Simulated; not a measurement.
CH₆BFO, singlet, at a GFN2-xTB geometry; MP2/def2-TZVPD.

Here is a job for the program.
Input:
```yaml
crystal:
  periodic: [false, false, false]
  atoms:
    - {symbol: B, position_ang: [-1.14394939, -0.03120542, -0.14399837]}
    - {symbol: H, position_ang: [-1.48444360, -0.52896642, 0.88445862]}
    - {symbol: H, position_ang: [-1.74083716, -0.30100774, -1.13110429]}
    - {symbol: F, position_ang: [-0.84444182, 1.29089539, -0.01964222]}
    - {symbol: C, position_ang: [1.37713661, -0.38911555, 0.51245001]}
    - {symbol: O, position_ang: [0.39851376, -0.72106938, -0.46572971]}
    - {symbol: H, position_ang: [1.08603258, -0.73642156, 1.50585753]}
    - {symbol: H, position_ang: [1.44387809, 0.69678634, 0.52309580]}
    - {symbol: H, position_ang: [2.33843198, -0.81902365, 0.22660482]}
    - {symbol: H, position_ang: [0.22573179, -1.67014990, -0.46100301]}
basis:
  gaussian:
    orbitals: def2-TZVPD
magnetization: {spin_polarized: false}
correlation: {method: mp2}
```

Task: Predict the main parts of the log of this run.

Result: 
```
Functional definition: HF
1436 factors; integrals over basis functions are off by at most 1.1e-3 eV
mean field evaluation 1: about -6541.1449 eV, gradient 3.4e1 eV
mean field evaluation 2: about -6541.1984 eV, gradient 3.5e1 eV
mean field evaluation 4: about -6543.7238 eV, gradient 3.7e0 eV
mean field evaluation 8: about -6543.7637 eV, gradient 1.7e-1 eV
mean field -6543.76377988 eV, -240.4788833884 hartree, gradient 1.3e-6 eV, S^2 0.000000; 0 other end points of the search recorded, 0 dependent functions left out
4 core orbitals not correlated
reference -6543.76377988 eV, -240.4788833884 hartree; 13, 13 occupied and 191, 191 virtual orbitals, 1436 factors
second order -21.36404819 eV of doubles, -0.00000000 eV of singles
Total energy: -6565.12782808 eV, -241.2639976783 hartree
```
